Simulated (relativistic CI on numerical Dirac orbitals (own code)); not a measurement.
**Slater and spin-orbit integrals, Np II**

Calculated at this level of theory: Dirac-Coulomb-Breit CI, separate exchange-only KLI orbitals for each configuration, model QED (radiative potential, 1s self-energy scaled to tabulated hydrogen-like ionisation energies), valence Slater integrals scaled by 0.85, P86 correlation energy added to each configuration (own radial code, finite nucleus).

Slater integrals F^k, G^k are unscaled and averaged over j, outside the closed core [Rn]; ζ comes from projecting the Hamiltonian with its Breit term on Σ l·s of the shell.

- 5f⁴6d7s: F^2(5f,5f) = 69248, F^4(5f,5f) = 44646, F^6(5f,5f) = 32564, ζ(5f) = 1937.1, F^2(5f,6d) = 27597, F^4(5f,6d) = 14905, G^1(5f,6d) = 18318, G^3(5f,6d) = 13013, G^5(5f,6d) = 9607.6, ζ(6d) = 1093.9, G^3(5f,7s) = 4795.2, G^2(6d,7s) = 22727 cm⁻¹; <r>(5f) = 1.419, <r^2>(5f) = 2.516, <r>(6d) = 2.98, <r^2>(6d) = 10.41, <r>(7s) = 3.769, <r^2>(7s) = 15.91 (bohr units).
- 5f⁵7s: F^2(5f,5f) = 64310, F^4(5f,5f) = 41161, F^6(5f,5f) = 29926, ζ(5f) = 1751.9, G^3(5f,7s) = 5197.5 cm⁻¹; <r>(5f) = 1.517, <r^2>(5f) = 2.971, <r>(7s) = 3.902, <r^2>(7s) = 17.09 (bohr units).
- 5f³6d7s²: F^2(5f,5f) = 74236, F^4(5f,5f) = 48215, F^6(5f,5f) = 35287, ζ(5f) = 2120.4, F^2(5f,6d) = 30071, F^4(5f,6d) = 16235, G^1(5f,6d) = 18265, G^3(5f,6d) = 13521, G^5(5f,6d) = 10145, ζ(6d) = 1630.1 cm⁻¹; <r>(5f) = 1.336, <r^2>(5f) = 2.173, <r>(6d) = 2.761, <r^2>(6d) = 8.862 (bohr units).

In this model ζ of a weakly bound d, f or g electron outside closed shells comes out too small, for d by up to a factor of two or three and at times with the wrong sign; that of an outer p electron is too small as well.

Correlation outside the listed configurations is missing or only estimated: errors of thousands of cm⁻¹ between configurations and terms are usual at this charge. Rates and lifetimes follow the computed energies and can be off by large factors. The fine structure of a lone outer electron comes out too small, for d and f at times inverted, and misplaced configurations move strength between like terms. 7 of the 12 excited levels that our extract of the measured tables holds in this range could be paired (the sources list more); they are missed by 1220 cm⁻¹ on average and 2627 at most, and levels without a partner can miss by more. Some levels of the ground configuration have no partner and can miss by 10 % or more.

Averages of the first 6 configurations, taken without configuration mixing, which lowers the lowest level and can move excited configurations by several eV; other configurations of the list can lie among them:

```csv
Configuration,Parity,States,Average energy above the lowest level (eV)
5f⁴6d7s,even,20020,5.7
5f⁵7s,odd,4004,6.2
5f³6d7s²,odd,3640,7.7
5f⁵8s,odd,4004,12.0
5f³7s8s²,odd,728,24.9
5f³7s²8s,odd,728,15.6
```

Time and hardware: the calculation behind this took 4.2 s of wall time on one thread (processor not recorded).
